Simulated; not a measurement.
Reactions of CH7AlClNSi, SMILES `[AlH2][NH][SiH2]CCl`.

Computed with an electronic-structure code on PBE0-D4/def2-TZVP structures; ΔE is electronic, products minus reactants. CCSD(T)/CBS adds triple-zeta CCSD(T) − MP2 to the extrapolated MP2 energy (def2 sets, frozen cores). This one scheme is used for every species. DFT in def2-TZVPP. def2 core potentials past Kr. For Br, Ga, Te outer-core shells are correlated without core-valence functions, which leaves a few kJ/mol of doubt a bond. Scalar relativity is left out up to krypton. Each species was taken in one conformer, which may not be the lowest. Close contacts that the SMILES don't draw, and that count in the energies: Cl···Al 2.61 Å in `[AlH2][NH][SiH2]CCl`; Ga···Cl 2.76 Å in `ClC[SiH2][GaH2]`.

| reaction | PBE-D4 (kcal/mol) | MP2/CBS(def2) (kcal/mol) | ωB97X-V (kcal/mol) | CCSD(T)/CBS(def2) (kcal/mol) |
| --- | --- | --- | --- | --- |
| `[AlH2][NH][SiH2]CCl` + `BNC` → `CN[BH][AlH2]` + `N[SiH2]CCl` | 34.3 | 39.0 | 36.4 | 36.9 |
| `[AlH2][NH][SiH2]CCl` + `O[SiH2]S` → `[AlH2][O][SiH2]S` + `N[SiH2]CCl` | -7.9 | -10.4 | -10.5 | -10.4 |
| `[AlH2][NH][SiH2]CCl` + `[SiH3]O[SiH2][GaH2]` → `[AlH2][NH][SiH2]O[SiH3]` + `ClC[SiH2][GaH2]` | -3.0 | -5.2 | -4.7 | -5.0 |
| `[AlH2][NH][SiH2]CCl` + NH₃ → `NC[SiH2][NH][AlH2]` + HCl | 9.7 | 10.1 | 8.5 | 9.2 |
| `[AlH2][NH][SiH2]CCl` + CH₃SH → `C[S][AlH2]` + `N[SiH2]CCl` | 0.3 | 1.0 | 1.4 | 1.2 |
| `[AlH2][NH][SiH2]CCl` + `[SiH3][TeH]` → `[SiH3][Te]CCl` + `[AlH2][NH][SiH3]` | 14.3 | 12.1 | 14.9 | 13.2 |
| `[AlH2][NH][SiH2]CCl` + `CBC(C)F` → `CB[CH](F)[AlH2]` + `CN[SiH2]CCl` | 33.6 | 40.7 | 40.3 | 40.1 |
| `[AlH2][NH][SiH2]CCl` + HBr → `[AlH2][NH][SiH2]Br` + `CCl` | -21.9 | -24.9 | -23.3 | -23.8 |
| `[AlH2][NH][SiH2]CCl` + `C=C([SiH3])Br` → `ClC[SiH2]Br` + `C=C([SiH3])[NH][AlH2]` | -6.7 | -4.5 | -5.7 | -4.4 |
| `[AlH2][NH][SiH2]CCl` + HBr → `ClC[SiH2]Br` + `[NH2][AlH2]` | -5.3 | -6.4 | -5.2 | -5.4 |

Largest T1 diagnostic: 0.014, for `CN[BH][AlH2]`.

Wall-clock times of runs on species here (2 to 14 atoms): PBE-D4/def2-TZVPP single point (27 runs), 0.25 to 3.9 s each; wB97X-V/def2-TZVPP single point (27 runs), 0.6 to 13 s each; PBE0-D4/def2-TZVP relaxation (27 runs), 0.65 s to 3.1 min each; PBE0-D4/def2-TZVP vibrational analysis (20 runs), 1.5 s to 3.1 min each. They ran on 2 to 4 threads of various AMD EPYC, Arm Neoverse and Intel Xeon processors (where recorded). Some hosts were shared, so the times are rough. The program was a development build.
